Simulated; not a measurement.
Species: Br XII. Configuration: [Ne] 3s2 3p(1/2: 2, 3/2: 3) 3d(3/2: 4, 5/2: 3) (not the ground configuration).

All-electron calculation, Dirac Kohn-Sham, BLYP, spin-unpolarised, spherical densities, finite nucleus; Fermi nuclear charge, rms radius 4.1629 fm. Program: a radial shooting solver on a logarithmic mesh with Libxc functionals.

Energy parts (eV):
| part | energy |
|---|---|
| total | -69479.019 |
| kinetic | 71296.554 |
| electron-nucleus | -161074.859 |
| Hartree | 22568.257 |
| exchange-correlation | -2268.972 |

Orbitals (lengths in bohr, moments of r in powers of bohr; <r^-3> diverges for s and p1/2):
orbital	occ.	eigenvalue (eV)	<r^2>	<r^-3>	small-component weight
1s1/2	2	-13608.95	0.002460	-	1.61e-02
2s1/2	2	-2019.755	0.04214	-	3.19e-03
2p1/2	2	-1848.829	0.03236	-	3.19e-03
2p3/2	4	-1801.120	0.03379	1304	3.11e-03
3s1/2	2	-496.2810	0.3175	-	8.49e-04
3p1/2	2	-436.2642	0.3183	-	8.07e-04
3p3/2	3	-428.4463	0.3283	215.9	7.89e-04
3d3/2	4	-325.3599	0.3102	29.93	6.96e-04
3d5/2	3	-323.9628	0.3131	29.03	6.91e-04

The highest occupied level is 3d5/2 at -323.96 eV. The electron density at the nucleus is 4.44e+04 e/bohr^3.

The run behind this needed 0.11 s of wall time on one thread (processor not recorded).
